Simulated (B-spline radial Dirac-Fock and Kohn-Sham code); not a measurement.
Model: ΔSCF Dirac-Fock with Breit, self-energy and vacuum polarisation, finite nucleus, configuration average. Program: a B-spline atomic structure program. Free neutral atoms.

Question: Order these X-ray lines by photon energy, lowest first.
A. Te Lβ15
B. Mo Lα2
C. Ba Lβ4
D. Ca Kβ1
E. In Lγ5
F. Cm Mζ2

Answer: B (2291.3 eV), F (2718.1 eV), E (3808.4 eV), D (4014.1 eV), A (4302.2 eV), C (4854.9 eV).

Values without a named source are computed, but for edge energies of neutral atoms, which are taken from tables.
